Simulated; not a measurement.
Results of a calculation; reference values are marked as such.
All-electron atom: Lr2+ in [Rn] 5f14 7s1 (the NIST ground configuration).

Level of theory: Dirac Kohn-Sham, exchange-only B88, spin-unpolarised, spherical densities, finite nucleus; Fermi nuclear charge, rms radius 5.95 fm (estimated from 0.836 A^(1/3) + 0.57 fm) (a radial shooting solver on a logarithmic mesh with Libxc functionals).

Energy parts (hartree):
| part | energy |
|---|---|
| total | -37721.6174 |
| kinetic | 49652.9313 |
| electron-nucleus | -100551.6473 |
| Hartree | 13766.8840 |
| exchange | -589.7855 |

Orbitals (lengths in bohr, moments of r in powers of bohr; <r^-3> diverges for s and p1/2; r(max) is where P^2 peaks):
orbital  occ.  eigenvalue (hartree)    r(max)   <1/r>  <r^-3>  small-component weight
1s1/2       2             -5632.855  0.006496   152.6       -                1.67e-01
2s1/2       2             -1100.864   0.04045   39.72       -                4.03e-02
2p1/2       2             -1067.925   0.02771   39.88       -                4.06e-02
2p3/2       4             -816.8691   0.03820   26.01   53720                3.25e-02
3s1/2       2             -287.8670    0.1151   14.21       -                1.40e-02
3p1/2       2             -272.2818    0.1056   14.16       -                1.41e-02
3p3/2       4             -212.7573    0.1261   10.47   14020                1.16e-02
3d3/2       4             -188.2654   0.09606   10.38    2524                1.15e-02
3d5/2       6             -177.1084    0.1013   9.735    1801                1.10e-02
4s1/2       2             -78.31637    0.2550   6.092       -                5.32e-03
4p1/2       2             -70.94734    0.2498   5.993       -                5.23e-03
4p3/2       4             -54.57588    0.2882   4.732    3935                4.30e-03
4d3/2       4             -42.98213    0.2746   4.561   681.3                4.08e-03
4d5/2       6             -40.12980    0.2850   4.334   470.8                3.87e-03
4f5/2       6             -24.85131    0.2364   4.103   123.9                3.53e-03
4f7/2       8             -24.04512    0.2408   4.018   114.0                3.44e-03
5s1/2       2             -18.72793    0.5156   2.781       -                1.89e-03
5p1/2       2             -15.61405    0.5242   2.672       -                1.79e-03
5p3/2       4             -11.26087    0.5998   2.183    1038                1.42e-03
5d3/2       4              -6.71162    0.6307   1.965   155.8                1.19e-03
5d5/2       6              -6.07471    0.6539   1.871   105.2                1.11e-03
5f5/2       6              -1.03131    0.7560   1.368   15.82                6.38e-04
5f7/2       8              -0.93367    0.7726   1.323   14.02                6.03e-04
6s1/2       2              -3.13472     1.074   1.155       -                4.62e-04
6p1/2       2              -2.18412     1.157   1.030       -                3.74e-04
6p3/2       4              -1.50430     1.379  0.8174   147.9                2.50e-04
7s1/2       1              -0.64499     2.690  0.4165       -                6.74e-05

The highest occupied level is 7s1/2 at -17.551 eV. The electron density at the nucleus is 1.575e+07 e/bohr^3. For comparison, the ionisation energy in NIST's Atomic Spectra Database is 21.80 eV (theoretical). In exact Kohn-Sham theory the highest level is minus the ionisation energy, but local and semilocal functionals leave it too shallow, through self-interaction and a potential that decays too fast; potentials with the right tail come closer.

Beside tabulated values, note that spin-unpolarised runs miss the spin-polarisation part of the exchange energy of open shells.

Time and hardware: the run behind this took 0.2 s on one thread (processor not recorded).
